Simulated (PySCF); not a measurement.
PySCF input:

```python
from pyscf import gto, scf, dft

mol = gto.M(
    atom='''
    C    -2.25084546   -0.02756413   -0.11565726
    C    -1.11033469    0.12750955    0.49176546
    C     0.12917447   -0.71272209    0.20559255
    C     1.27049657    0.11341881   -0.17756154
    N     2.15944881    0.77998730   -0.47294440
    H    -2.69045187   -0.63858073   -0.88760347
    H    -0.98962825    0.88681393    1.26095516
    H    -0.07015933   -1.43334932   -0.58841301
    H     0.40315246   -1.27864784    1.10083702
    ''',
    basis='def2-tzvpd',
    charge=0,
    spin=1,
    verbose=4,
)

mf = dft.UKS(mol, xc='tpssh').density_fit(auxbasis='def2-universal-jkfit')
mf.grids.level = 3
mf.conv_tol = 1e-9
mf.max_cycle = 100
mf.max_memory = 1500
mf.kernel()
if not mf.converged:
    mf = mf.newton()
    mf.kernel(mf.make_rdm1())
for _ in range(2):
    mo, _, stable, _ = mf.stability(return_status=True)
    if stable:
        break
    mf.kernel(mf.make_rdm1(mo, mf.mo_occ))
mf.analyze()
```

Question: Predict the final energy.

Answer: -209.54781 Eh (TPSSh/def2-TZVPD).
